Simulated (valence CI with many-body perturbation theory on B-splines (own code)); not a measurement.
Values are calculated unless marked as measured or tabulated.
# Run record, Cm⁸⁹⁺

The program does CI of the valence electrons with many-body perturbation theory for a frozen closed Dirac-Fock core.

Command, and the settings that its task file holds:

```sh
python run_cv.py task.json out
```

```
atom Cm  Z=96  mass_number=247  rms_radius_fm=5.8153
core [He]
valence 2s2 3p3
avg = 1
basis = S
breit = 1
cap = 10000
capref = 1200
cscale = 1
de = 0.0
dress = 0
eps = 2e-08
extrap = 1
h = 0.27
hh = 1
l2 = 3
lcore = 6
maxit = 60
n2 = 5
natural = 1
nlev = 21
nno = [3, 3, 3, 2, 1]
nroot = 26
nsp = [3, 3, 2, 1, 0]
pt2 = 1
qed = 1
rpa = 1
s1 = 1
s2 = 1
s3 = 1
screen = 1
tol = 2e-05
whole = 1
```

(1) What became of the run, and why?

## Answers

(1) It gave no result: the start configuration must fill the lowest shells above the core. The program said: "3p is not the lowest shell of its kind above the core".

The run behind this lasted 0.1 s of wall time on one thread of Arm Neoverse V1. The host was shared with other jobs, which can slow a run.
